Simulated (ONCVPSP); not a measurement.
## What one change does to a pseudopotential (polonium, ONCV)

| Quantity | Value |
| --- | --- |
| Element | Po (Z = 84) |
| Generator | ONCVPSP 4.0.1 |
| Type | optimised norm-conserving Vanderbilt (ONCV) |
| Functional | PW91 |
| Relativity | fully relativistic |
| Frozen core | [Kr] 4d10 4f14 |
| Valence charge | 24 |
| Reference configuration | 5s2 5p6 5d10 6s2 6p4 |
| Partial waves | 5s+6s: rc 1.45 bohr, ncon 4, nbas 8, qcut 10.5 1/bohr, 2 projectors; 5p+6p: rc 1.65 bohr, ncon 4, nbas 8, qcut 7.2 1/bohr, 2 projectors; 5d: rc 1.20 bohr, ncon 3, nbas 7, qcut 8.3 1/bohr, 3 projectors, debl 3.9 Ha |
| Local potential | polynomial inside 0.95 bohr (lpopt 5, dvloc0 0 Ha) |
| Core correction | none |

Open shells are filled in proportion to 2j + 1.

Change: d: qcut 12.7.

Cutoffs: the cutoffs (Ha) at which the residual kinetic energy of the hardest occupied pseudo-wave falls to 1 and 0.1 mHa per electron; they do not see the model core or the augmentation charge, which bear on the density cutoff. Errors are all-electron minus pseudo energies relative to the spin-unpolarised reference configuration.

**Question.** What does the change do?

**Answer.** The potential gets harder (36 Ha and 43 Ha → 46 Ha and 59 Ha); the errors of the 4 common tests hardly move; neither file shows a bound ghost. The waves are optimised to have the least kinetic energy above qcut, so the cutoff follows it (qcut²/2 in Ha).

| quantity | base | changed |
| --- | --- | --- |
| cutoff, loose | 36 Ha | 46 Ha |
| cutoff, tight | 43 Ha | 59 Ha |
| loose cutoff by channel | s 36 Ha, p 22 Ha, d 28 Ha | s 36 Ha, p 22 Ha, d 46 Ha |
| bound ghosts | none | none |
| GHOST(+) flags under 300 eV | s at 92.4 eV | s at 92.4 eV |
| error for 5s2 5p6 5d10 6s2 6p3, meV [ΔE 9.45 eV] | +0.2 | +0.2 |
| error for 5s2 5p6 5d10 6s2 6p2, meV [ΔE 26.72 eV] | +0.1 | +0.1 |
| error for 5s2 5p6 5d10 6s2 6p1, meV [ΔE 52.56 eV] | -1.1 | -1.3 |
| error for 5s2 5p6 5d10 6s0 6p6, meV [ΔE 22.69 eV] | -1.2 | -1.2 |
| s: phases at 1.47 bohr within 0.05 rad from the reference energy up to (Ha; the scan ends near 5) | 3.2 | 3.2 |
| p3/2: phases at 1.68 bohr within 0.05 rad from the reference energy up to (Ha; the scan ends near 5) | to the end of the scan | to the end of the scan |
| p1/2: phases at 1.68 bohr within 0.05 rad from the reference energy up to (Ha; the scan ends near 5) | to the end of the scan | to the end of the scan |
| d5/2: phases at 1.22 bohr within 0.05 rad from the reference energy up to (Ha; the scan ends near 5) | to the end of the scan | to the end of the scan |
| d3/2: phases at 1.22 bohr within 0.05 rad from the reference energy up to (Ha; the scan ends near 5) | to the end of the scan | to the end of the scan |

The phases are scanned on a grid, which can step over a narrow ghost, so a range of agreement may be shorter than given.

Cost: of two timed runs behind this, the shorter needed 8.6 s of wall time and the longer 8.8 s, on one thread (processor not recorded).
